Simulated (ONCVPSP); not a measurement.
**PBE ONCV dataset for germanium, scalar-relativistic all-electron reference.**

germanium, optimised norm-conserving Vanderbilt (ONCV), made with ONCVPSP 4.0.1 (PBE, scalar-relativistic). Core [Ar] 3d10, reference 4s2 4p2. Waves: 4s: rc 1.35 bohr, ncon 4, nbas 7, qcut 5.2 1/bohr, 2 projectors, debl 2.5 Ha; 4p: rc 1.35 bohr, ncon 4, nbas 8, qcut 7.3 1/bohr, local; d scattering state at 0.02 Ha: rc 1.40 bohr, ncon 4, nbas 8, qcut 6.4 1/bohr, 1 projector. Local part: the p channel. Core correction: Teter function fitted to the true core (icmod 2), fcfact 0.25.

All-electron outer shells of the reference configuration (PBE, scalar-relativistic, ld1.x):

```
shell  level (eV)  outermost node (bohr)  outermost maximum (bohr)
   3p     -115.62                   0.23                      0.54
   3d      -29.31                      –                      0.50
   4s      -11.73                   0.77                      1.75
   4p       -3.90                   0.82                      2.22
```

(1) Does the generator finish with these settings?

Results:

(1) No. ONCVPSP 4.0.1 stopped with "optimize: ERROR ps0norm > uunorm, code will stop": the continuity conditions at rc already need more norm inside rc than the all-electron wave has, so norm conservation cannot be met. It happened in the s channel.

The ONCVPSP run behind this lasted 0.19 s of wall time on one thread (processor not recorded).
